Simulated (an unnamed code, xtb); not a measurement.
Molecule: H₆Se, charge 0, multiplicity 1. SMILES: [SeH6]. A hypothetical molecule, here in its octahedral (Oh) structure.

Atoms: Se1, H2, H3, H4, H5, H6, H7. Bonds: Se1-H2, Se1-H3, Se1-H4, Se1-H5, Se1-H6, Se1-H7.

Optimised bond lengths (Å) and angles (degrees) at several levels: GFN-FF with xtb; HF/def2-TZVP with the unnamed code; r2SCAN/def2-TZVP with the unnamed code; B3LYP-D3(BJ)/def2-TZVP with the unnamed code; MP2/def2-TZVP with the unnamed code.

```json
[
 {"coordinate": "Se1-H2", "GFN-FF": "1.450", "HF/def2-TZVP": "1.530", "r2SCAN/def2-TZVP": "1.561", "B3LYP-D3(BJ)/def2-TZVP": "(withheld)", "MP2/def2-TZVP": "1.541"},
 {"coordinate": "H2-Se1-H3", "GFN-FF": "180.0", "HF/def2-TZVP": "180.0", "r2SCAN/def2-TZVP": "180.0", "B3LYP-D3(BJ)/def2-TZVP": "180.0", "MP2/def2-TZVP": "180.0"},
 {"coordinate": "H2-Se1-H4", "GFN-FF": "90.0", "HF/def2-TZVP": "90.0", "r2SCAN/def2-TZVP": "90.0", "B3LYP-D3(BJ)/def2-TZVP": "90.0", "MP2/def2-TZVP": "90.0"}
]
```

Fill in the missing entry.


- Se1-H2, B3LYP-D3(BJ)/def2-TZVP: 1.561
